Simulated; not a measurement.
Values are calculated unless marked as measured or tabulated.
Po LXXVII, 8 electrons, occupied as [He] 2s2 2p4 (the NIST ground configuration).

Code: a radial shooting solver on a logarithmic mesh with Libxc functionals. Model: scalar-relativistic Kohn-Sham, LB94 model potential, spin-polarised, spherical densities, finite nucleus; open shells are filled with parallel spins first (spin-orbit coupling, left out, can overturn this in heavy ions); Fermi nuclear charge, rms radius 5.5628 fm.

Energy parts (hartree):
| part | energy |
|---|---|
| kinetic | 15767.4759 |
| electron-nucleus | -29381.7456 |
| Hartree | 647.8429 |
(The LB94 potential has no energy functional, so no total or exchange-correlation energy is given.)

Orbitals (lengths in bohr, moments of r in powers of bohr; <r^-3> diverges for s and p1/2):
| orbital | occ. | eigenvalue (hartree) | <r^4> | <r^-3> |
|---|---|---|---|---|
| 1s down | 1 | -3744.044 | 3.085e-07 | - |
| 1s up | 1 | -3743.754 | 3.090e-07 | - |
| 2s up | 1 | -901.8775 | 0.00004009 | - |
| 2s down | 1 | -899.6847 | 0.00004022 | - |
| 2p up | 3 | -814.3282 | 0.00003249 | 34650 |
| 2p down | 1 | -812.1603 | 0.00003260 | 34680 |

The highest occupied level is 2p down at -22100 eV. Spin moment in Bohr magnetons: 2. Summed over all electrons, <r^2> = 0.02669 bohr^2, which gives a Langevin (diamagnetic) susceptibility term of -0.0211 x 10^-6 cm^3/mol. The electron density at the nucleus is 3.387e+06 e/bohr^3 (large components only).

Timing: the run behind this needed 0.06 s (wall time) on one thread (processor not recorded).
